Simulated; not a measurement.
The numbers below are computed, except where a source is named.
Question: Ionisation of neutral nobelium, [Rn] 5f14 7s2, to No+, [Rn] 5f14 7s1, under several functionals. Scalar-relativistic Kohn-Sham, spin-polarised, spherical densities, finite nucleus; open shells are filled with parallel spins first (spin-orbit coupling, left out, can overturn this in heavy ions); a radial shooting solver on a logarithmic mesh with Libxc functionals. The NIST Atomic Spectra Database gives 6.626 eV (measured). Rank these functionals by the error of their Delta-SCF ionisation energy: Wu-Cohen GGA; HCTH/407; revPBE; XLYP; exchange-only LDA; SOGGA; TASK exchange with Perdew-Wang LDA correlation; AM05.

Answer: From best to worst: AM05 6.594 eV (-0.032); Wu-Cohen GGA 6.581 eV (-0.045); revPBE 6.561 eV (-0.065); SOGGA 6.522 eV (-0.104); XLYP 6.804 eV (+0.178); HCTH/407 7.049 eV (+0.423); exchange-only LDA 5.863 eV (-0.763); TASK exchange with Perdew-Wang LDA correlation 5.786 eV (-0.840).

Time and hardware: 16 timed runs behind this took 0.45 to 0.64 s of wall time each (median 0.49 s), on one thread (processor not recorded).
